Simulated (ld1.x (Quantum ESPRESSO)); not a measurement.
Results of a calculation; reference values are marked as such.
**Hardness and transferability of assorted potentials**

Generated with ld1.x 7.5 (TM, RRKJ, ultrasoft, PAW), atompaw 4.2 or ONCVPSP 4.0.1. The cutoff is in Ry: for ld1.x and atompaw files where the sum of valence levels is converged to 10 mRy in a Bessel basis, for ONCV files where the hardest occupied wave has 1 mHa per electron of residual kinetic energy. The error is the largest all-electron minus pseudo excitation energy over each file’s own test configurations (ionisations up to +4, promotions, holes and added fractions of an electron), all of which were solved. The labels leave out finer settings (local radius, basis sizes, second energies), which also bear on the numbers. Spin-polarised tests are not counted. The rows are a selection from randomly drawn settings: files with unsolved tests, undetermined cutoffs or missed reference levels are left out.

| element | potential | cutoff (Ry) | largest error (meV) | bound ghosts |
| --- | --- | --- | --- | --- |
| O | ultrasoft, LDA (PZ), scalar-relativistic, rc 0.80/1.70 (sp), local smoothed, core correction yes, reference 2s2 2p3.5 | 45 | +80 | none |
| Ir | TM, PBE, scalar-relativistic, rc 2.15/2.60/1.60 (spd), local s, core correction no, reference 5d7 6s2 6p0 | 40 | -74 | none |
| Am | TM semilocal, BLYP, scalar-relativistic, rc 3.75/3.65/3.80/1.30 (spdf), local d, core correction yes, reference 5f7 6d0 7s2 7p0 | 140 | -775 | none |

(1) Fill in the row for F: TM, PBE, scalar-relativistic, rc 0.60/1.00/0.95 (spd), local s, core correction yes, reference 2s2 2p5.

(2) Fill in the row for Ta: ultrasoft, PBE, scalar-relativistic, rc 2.55/4.20/2.20 (spd), local smoothed, core correction no, reference 5d3 6s2 6p0.

(3) Fill in the row for Au: TM semilocal, PBE, scalar-relativistic, rc 2.35/3.20/1.45 (spd), local p, core correction yes, reference 5d10 6s0 6p1.

Answers

(1) cutoff 180 Ry, largest error +570 meV, bound ghosts: none.

(2) cutoff 18 Ry, largest error +205 meV, bound ghosts: none.

(3) cutoff 45 Ry, largest error -508 meV, bound ghosts: none.

Run times: 6 timed runs behind this took 1.1 to 3 s of wall time each (median 1.8 s), on one thread (processor not recorded).
